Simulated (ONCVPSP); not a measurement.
**Logarithmic derivatives: Sn, ONCV**

- Element: tin
- Generator: ONCVPSP 4.0.1
- Type: optimised norm-conserving Vanderbilt (ONCV)
- Functional: LDA (Perdew-Wang 92)
- Relativity: scalar-relativistic
- Frozen core: [Ar] 3d10
- Valence charge: 22
- Reference configuration: 4s2 4p6 4d10 5s2 5p1.5 (charge +0.5)
- Partial waves: 4s+5s: rc 1.25 bohr, ncon 4, nbas 8, qcut 9.6 1/bohr, 2 projectors; 4p+5p: rc 1.30 bohr, ncon 4, nbas 7, qcut 9.7 1/bohr, 2 projectors; 4d: rc 1.65 bohr, ncon 4, nbas 8, qcut 9.7 1/bohr, 1 projector; f scattering state at 0.41 Ha: rc 1.35 bohr, ncon 3, nbas 6, qcut 7.2 1/bohr, 2 projectors, debl 3.5 Ha
- Local potential: polynomial inside 1.05 bohr (lpopt 5, dvloc0 0 Ha)
- Core correction: Teter function, fcfact 3, rcfact 1.2

The phase is arctan(r·R′/R) of the radial function R(r), unwrapped; energies in Ha, scanned from -7 to 5 Ha. A pole is an energy at which the radial function vanishes at the test radius. The pseudo phase is shifted by a multiple of π to meet the all-electron one at the reference energy, and phase errors are pseudo minus all-electron; the curves can meet again beyond the range given. Levels narrower than the energy grid can be missing from the lists of poles.

```tsv
channel	radius (bohr)	reference energy (Ha)	poles, all-electron	poles, pseudo	unbroken range about the reference energy with phases within 0.05 rad	phase error 1 Ha above the reference energy (rad)
s	1.27	-0.53	-4.04	-4.04	the whole range	-0.000
p	1.32	-0.26	-2.37	-2.37	the whole range	-0.000
d	1.68	-1.09	-0.56	-0.56	below 1.6	+0.003
f	1.37	0.41	3.41	3.41	the whole range	-0.001
```

Phases in the f channel:

```tsv
E (Ha)	all-electron	pseudo
-6.96	1.343	1.343
-6.64	1.337	1.337
-6.32	1.331	1.330
-6.00	1.324	1.323
-5.68	1.317	1.316
-5.36	1.308	1.308
-5.04	1.299	1.299
-4.72	1.290	1.289
-4.40	1.278	1.278
-4.08	1.266	1.266
-3.76	1.253	1.252
-3.44	1.237	1.236
-3.12	1.219	1.218
-2.80	1.198	1.198
-2.48	1.174	1.174
-2.16	1.145	1.145
-1.84	1.110	1.110
-1.52	1.067	1.066
-1.20	1.011	1.010
-0.88	0.938	0.937
-0.56	0.837	0.836
-0.24	0.694	0.693
0.08	0.481	0.480
0.40	0.171	0.170
0.72	-0.226	-0.227
1.04	-0.615	-0.616
1.36	-0.911	-0.912
1.68	-1.115	-1.115
2.00	-1.255	-1.255
2.32	-1.356	-1.357
2.64	-1.434	-1.434
2.96	-1.497	-1.497
3.28	-1.550	-1.550
3.60	-1.599	-1.599
3.92	-1.645	-1.645
4.24	-1.691	-1.691
4.56	-1.740	-1.740
4.88	-1.795	-1.796
```

The ONCVPSP run behind this took 4.8 s of wall time on one thread (processor not recorded).
